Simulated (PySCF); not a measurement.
H$_{3}$BeN (SMILES [BeH][NH2]), singlet, geometry from GFN2-xTB (such geometries of metal compounds can be far from the true shape).

The PySCF input:
```python
from pyscf import gto, scf, dft, solvent

mol = gto.M(
    atom='''
Be   -0.561192   -0.099375   -0.782642
H    -1.305768   -0.213691   -1.804344
N     0.316299    0.053418    0.438647
H     1.049440   -0.563343    0.750398
H     0.286999    0.800603    1.113987
''',
    basis='6-31+g*',
    charge=0,
    spin=0,
    verbose=4,
)

mf = dft.RKS(mol)
mf.xc = 'm062x'
mf = mf.PCM()
mf.with_solvent.method = 'IEF-PCM'
mf.with_solvent.eps = 1.8819
mf.kernel()
```

What does this run give for the HOMO-LUMO gap, nuclear repulsion energy, dipole moment, HOMO energy, Mulliken (on the basis functions themselves) charges in atom order?


```
Quantity                                                                                                    Result
------------------------------------------------------------------  ----------------------------------------------
HOMO-LUMO gap                                                                                              8.62 eV
nuclear repulsion energy                                                                                22.6551 Eh
dipole moment                                                                                               1.51 D
HOMO energy                                                                                               -8.63 eV
Mulliken (on the basis functions themselves) charges in atom order  Be1 0.56, H2 -0.04, N3 -1.31, H4 0.39, H5 0.39
```
